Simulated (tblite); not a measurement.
B2F3, charge +1, singlet, geometry from GFN2-xTB (a state made from the parent by changing its charge); GFN1-xTB with ALPB(water) run with tblite 0.6.0.

Input for tblite:
```
$ tblite run mol.xyz --method gfn1 --charge 1 --spin 0 --alpb water --json tblite.json --no-restart

# file mol.xyz
5

F      2.31494773    -0.25956150     0.00875052
B      1.11718203    -0.12526306     0.00422296
B     -0.65556670     0.07350485    -0.00247805
F     -1.16256958     1.24631215     0.11347385
F     -1.40883111    -0.95799609    -0.12319377
```

**Question.** Write the output that tblite gives for this input, abridged.

**Answer.** 
```
xTB calculator
 | screened Coulomb repulsion
 | Coulomb electrostatics
 |  * isotropic Klopman-Ohno-Mataga-Nishimoto electrostatics
 |  * onsite third-order electrostatics
 | DFT-D3(BJ) dispersion correction
 | Interactions (3)
 | [1] alpb/gbsa reaction field model
 | [2] cds contribution to solvation
 | [3] empirical free energy shift and standard state/solvent correction

halogen bonding energy    0.0000000000000E+00 Eh
repulsion energy          1.0175158041803E-01 Eh
dispersion energy        -8.6429654596182E-04 Eh
interaction energy        5.2119023186199E-03 Eh
number of electrons       2.6000000000000E+01 e
integral cutoff           2.1261634374110E+01 bohr

------------------------------------------------------------
  cycle        total energy    energy error   density error
------------------------------------------------------------
      1     -17.55081830551  -1.7656917E+01   6.6804534E-01
      2     -17.85318837258  -3.0237007E-01   3.1816919E-01
      3     -17.85826370485  -5.0753323E-03   1.6567185E-01
      4     -17.85784983007   4.1387478E-04   3.0498254E-02
      5     -17.85870151002  -8.5167996E-04   7.0310164E-03
      6     -17.85874986318  -4.8353153E-05   4.9653885E-04
      7     -17.85875016951  -3.0633185E-07   1.4535612E-04
      8     -17.85875019283  -2.3321338E-08   5.2242413E-05
      9     -17.85875019571  -2.8798155E-09   5.1796025E-08
------------------------------------------------------------

electronic energy        -1.7964849381899E+01 Eh
total energy             -1.7858750195708E+01 Eh

Post processing:
 | Mayer-Wiberg bond orders

[Info] JSON dump of results written to 'tblite.json'
```
